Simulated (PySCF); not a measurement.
[Cu(OH)2] (charge 0, multiplicity 2), planar cis conformer with both H atoms on the same side of the O–Cu–O axis

Level of theory: PySCF with B3LYP-D3(BJ)/def2-TZVP // r2SCAN-D4/def2-SVP.

The highest occupied spin orbital is -8.06 eV. The dipole moment is 0.575 e·Å and the mean distance from the central atom to its bonded neighbours is 1.750 Å. The coordination number is 2 and the charge on the central atom (Mulliken) comes out as 0.52 e. The charge on the central atom (meta-Löwdin) is 0.98 e, the spin population on the central atom (Mulliken) is 0.46 and the total energy is -1792.2941 Ha. The cost comes out as roughly 70 core-seconds.

Bonds (Å): Cu1–O2 1.750, Cu1–O4 1.750, O2–H3 0.969, O4–H5 0.969. Bond angles (°): O2–Cu1–O4 174.7, Cu1–O2–H3 115.0, Cu1–O4–H5 115.0.
Charge 0, spin multiplicity 2.
